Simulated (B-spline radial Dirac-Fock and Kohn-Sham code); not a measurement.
**Magnetic form factor of the 4f shell of Md⁵²⁺**

System: mendelevium as Md⁵²⁺ in the configuration [Kr] 4d10 4f3.

The computed values come from a radial B-spline solver: relativistic Hartree-Fock (Dirac-Fock) wave functions, averaged over the configuration. ⟨j_K⟩ is the integral of the 4f radial density with the spherical Bessel function j_K(4πsr), s = sin θ/λ.

Hund's rules give S = 3/2, L = 6, J = 9/2 for 4f3, so g = 0.727, and the dipole approximation is F = ⟨j0⟩ + C₂⟨j2⟩ with C₂ = (2 − g)/g = 1.750.

| s (Å⁻¹) | ⟨j0⟩ | ⟨j2⟩ | ⟨j4⟩ | ⟨j6⟩ | F (dipole) |
| --- | --- | --- | --- | --- | --- |
| 0 | 1.0000 | 0.0000 | 0.0000 | 0.0000 | 1.0000 |
| 0.05 | 0.9986 | 0.0006 | 0.0000 | 0.0000 | 0.9996 |
| 0.1 | 0.9943 | 0.0023 | 0.0000 | 0.0000 | 0.9983 |
| 0.15 | 0.9873 | 0.0051 | 0.0000 | 0.0000 | 0.9962 |
| 0.2 | 0.9774 | 0.0090 | 0.0000 | 0.0000 | 0.9932 |
| 0.25 | 0.9650 | 0.0139 | 0.0001 | 0.0000 | 0.9893 |
| 0.3 | 0.9499 | 0.0198 | 0.0002 | 0.0000 | 0.9846 |
| 0.35 | 0.9324 | 0.0267 | 0.0003 | 0.0000 | 0.9791 |
| 0.4 | 0.9126 | 0.0343 | 0.0005 | 0.0000 | 0.9727 |
| 0.45 | 0.8906 | 0.0427 | 0.0007 | 0.0000 | 0.9654 |
| 0.5 | 0.8666 | 0.0518 | 0.0011 | 0.0000 | 0.9573 |
| 0.6 | 0.8134 | 0.0716 | 0.0022 | 0.0000 | 0.9386 |
| 0.7 | 0.7543 | 0.0928 | 0.0039 | 0.0001 | 0.9167 |
| 0.8 | 0.6911 | 0.1146 | 0.0064 | 0.0002 | 0.8916 |
| 0.9 | 0.6252 | 0.1362 | 0.0096 | 0.0004 | 0.8636 |
| 1 | 0.5583 | 0.1568 | 0.0138 | 0.0007 | 0.8328 |
| 1.1 | 0.4918 | 0.1758 | 0.0188 | 0.0012 | 0.7994 |
| 1.2 | 0.4270 | 0.1925 | 0.0247 | 0.0019 | 0.7639 |
| 1.4 | 0.3064 | 0.2179 | 0.0387 | 0.0041 | 0.6877 |
| 1.6 | 0.2028 | 0.2312 | 0.0546 | 0.0076 | 0.6074 |

Radial moments of the shell: ⟨r²⟩ = 0.07733, ⟨r⁴⟩ = 0.009380, ⟨r⁶⟩ = 0.001647 in powers of bohr.
